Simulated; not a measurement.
Results of a calculation; reference values are marked as such.
Ni18+, 10 electrons, occupied as [Ne] (the NIST ground configuration).

Level of theory: non-relativistic Kohn-Sham, PBE, spin-polarised, spherical densities, point nucleus (a radial shooting solver on a logarithmic mesh with Libxc functionals).

Energy parts (Ry):
part                       energy
total                 -2676.22959
kinetic                2675.40592
electron-nucleus      -5779.31435
Hartree                 515.12638
exchange-correlation    -87.44754

Orbitals (lengths in bohr, moments of r in powers of bohr; <r^-3> diverges for s and p1/2; r(max) is where P^2 peaks):
orbital  occ.  eigenvalue (Ry)       <r^4>  <r^-3>  <1/r>   r(max)
1s          2        -647.0295  0.00004123       -  27.53  0.03613
2s          2        -117.9460    0.008291       -  6.055   0.2059
2p          6        -109.4649    0.005891   619.9  6.007   0.1643

The highest occupied level is 2p at -1489.3 eV. The electron density at the nucleus is 1.482e+04 e/bohr^3. The density falls to 0.001 e/bohr^3 at r = 0.83 bohr. Virial ratio -V/T = 2.00031. For comparison, the ionisation energy in NIST's Atomic Spectra Database is 1540.1 eV (measured). In exact Kohn-Sham theory the highest level is minus the ionisation energy, but local and semilocal functionals leave it too shallow, through self-interaction and a potential that decays too fast; potentials with the right tail come closer. Summed over all electrons, <r^2> = 0.4762 bohr^2, which gives a Langevin (diamagnetic) susceptibility term of -0.377 x 10^-6 cm^3/mol.

Cost: the run behind this took 0.06 s of wall time on one thread (processor not recorded).
